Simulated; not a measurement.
Molecular dynamics of CH$_{9}$AlN$_{2}$O

The input (input.yaml):

```yaml
crystal:
  periodic: [false, false, false]
  atoms:
    - { symbol: Al, position_ang: [-0.3013, 0.1743, -0.5121] }
    - { symbol: C, position_ang: [1.1423, -0.6277, 1.076] }
    - { symbol: "N", position_ang: [-1.5105, -1.0824, -0.8585] }
    - { symbol: "N", position_ang: [0.5662, 1.2014, -1.6705] }
    - { symbol: H, position_ang: [0.1515, 0.3453, 1.2443] }
    - { symbol: O, position_ang: [-0.7276, 1.2791, 1.3152] }
    - { symbol: H, position_ang: [1.9704, -0.0733, 1.5136] }
    - { symbol: H, position_ang: [1.5742, -1.1845, 0.2371] }
    - { symbol: H, position_ang: [0.8139, -1.3776, 1.7939] }
    - { symbol: H, position_ang: [-1.6605, -1.4945, -1.7671] }
    - { symbol: H, position_ang: [-2.1571, -1.5029, -0.2053] }
    - { symbol: H, position_ang: [0.6524, 1.0822, -2.6702] }
    - { symbol: H, position_ang: [0.9432, 2.1038, -1.4112] }
    - { symbol: H, position_ang: [-1.4573, 1.1567, 1.9147] }
magnetization:
  spin_polarized: true
basis:
  gaussian: { orbitals: "6-31G*" }
hamiltonian:
  xc: pbe0
  dispersion: d4
md:
  timestep: 0.5
  n_steps: 150
  ensemble: nve
  temperature: 1000.0
  initial_velocities: maxwell_boltzmann
  seed: 720755
```

Command:

```bash
$ dft run input.yaml --threads 2 --pin off --max-ram 3072MiB --backend cpu --events-out ev --progress --plain --runs-dir out
```

It starts from a rough guess of a transition structure, not a stationary point.

Output, in part (step lines, the closing report, with atoms numbered from 0):

```
md step     0: t =     0.00 fs  T =  1000.0 K  F+E_penalty+E_count = -12798.07444638 eV  E_kin = 1.551120 eV  conserved = -12796.52332639 eV  (28 SCF iters)
[... lines left out ...]
Total energy: -12799.36789269 eV, -470.3680943331 hartree
Atom 0 at    -0.798303     0.615332    -0.627199 Å, force    -0.166654     0.493667     1.878475 eV/Å
Atom 1 at     2.293198    -1.548097     1.939592 Å, force     2.238371    -0.901890     1.465542 eV/Å
Atom 2 at    -1.256352    -1.088302    -0.894735 Å, force    -0.709826    -0.334832     2.073483 eV/Å
Atom 3 at     0.358749     1.217668    -1.855162 Å, force     0.349317    -0.171283     0.605233 eV/Å
Atom 4 at     3.056184    -1.409395     2.738341 Å, force    -0.028683    -0.411758    -0.787290 eV/Å
Atom 5 at    -1.107839     1.500045     0.867863 Å, force     0.216737    -0.344985    -1.097257 eV/Å
Atom 6 at     2.453417    -2.360964     1.275033 Å, force     0.708499    -1.097301    -0.378972 eV/Å
Atom 7 at     2.282107    -0.706744     1.351664 Å, force    -0.461360     2.478983    -1.293479 eV/Å
Atom 8 at     1.420988    -1.748314     2.450974 Å, force    -2.481853    -0.049947     0.967398 eV/Å
Atom 9 at    -1.515370    -1.151357    -1.845992 Å, force    -0.587437    -0.881634    -1.250522 eV/Å
Atom 10 at    -1.864025    -1.671907    -0.261509 Å, force     0.913383     0.965038    -1.295214 eV/Å
Atom 11 at     0.872514     0.341655    -2.079118 Å, force     0.181386     1.207986    -0.035122 eV/Å
Atom 12 at     0.965007     1.957405    -1.450846 Å, force    -0.180039    -0.856505    -0.764342 eV/Å
Atom 13 at    -1.864088     1.315791     1.431579 Å, force     0.008160    -0.095539    -0.087933 eV/Å
Dipole moment:    -0.307594    -0.282442     0.076185 e Å
```

The steps, from the saved trajectory:

```tsv
time (fs)	T (K)	potential energy less start (eV)	conserved less start (meV/atom)
0.0	1000	0.000	0.00
2.5	676	0.514	0.80
5.0	738	0.409	0.27
7.5	719	0.446	0.73
10.0	1196	-0.303	0.08
12.5	1115	-0.171	0.51
15.0	1287	-0.438	0.46
17.5	1466	-0.721	0.13
20.0	1530	-0.817	0.35
22.5	1675	-1.046	0.12
25.0	1258	-0.390	0.70
27.5	1410	-0.637	-0.06
30.0	1112	-0.159	1.03
32.5	1704	-1.092	-0.02
35.0	1598	-0.918	0.65
37.5	1767	-1.189	0.03
40.0	1311	-0.471	0.81
42.5	1304	-0.470	0.11
45.0	1148	-0.223	0.48
47.5	1420	-0.648	0.32
50.0	1655	-1.013	0.22
52.5	1704	-1.089	0.25
55.0	1536	-0.825	0.49
57.5	1455	-0.700	0.40
60.0	1360	-0.557	0.11
62.5	1139	-0.209	0.52
65.0	1141	-0.211	0.50
67.5	1226	-0.343	0.51
70.0	1564	-0.872	0.16
72.5	1690	-1.062	0.56
75.0	1835	-1.293	0.07
```

All steps were run. The conserved energy stayed within 1 meV per atom of its start (net change 0.073 meV per atom), so the integration is sound. The system heated up, since it started high on the potential surface and ran downhill. A run of 0.075 ps of so small a system gives no equilibrium averages. The orbitals stay closed-shell, which can raise the energy where a bond breaks towards radicals; this wasn't checked here.

The step under study would form Al1–O6, C2–H5 and break Al1–C2, H5–O6. These pairs go: Al1–O6 2.18 → 1.76 Å, C2–H5 1.40 → 1.11 Å, Al1–C2 2.29 → 4.56 Å, H5–O6 1.28 → 5.41 Å. In the last frame they stand as after the step (other bonds may differ from the relaxed reactants and products). Also parted: Al1–H5 1.82 → 5.50 Å. It ends as AlH5N2O + CH4. Pairs count as bonded within 1.25 times the sum of covalent radii (0.12 Å more for H–H).

Last frame:

```xyz
14
Properties=species:S:1:pos:R:3
Al -0.798 0.615 -0.627
C 2.293 -1.548 1.940
N -1.256 -1.088 -0.895
N 0.359 1.218 -1.855
H 3.056 -1.409 2.738
O -1.108 1.500 0.868
H 2.453 -2.361 1.275
H 2.282 -0.707 1.352
H 1.421 -1.748 2.451
H -1.515 -1.151 -1.846
H -1.864 -1.672 -0.262
H 0.873 0.342 -2.079
H 0.965 1.957 -1.451
H -1.864 1.316 1.432
```

Time of the run: 18 min on 2 threads of Arm Neoverse N1 (shared host), peak memory 0.29 GiB.
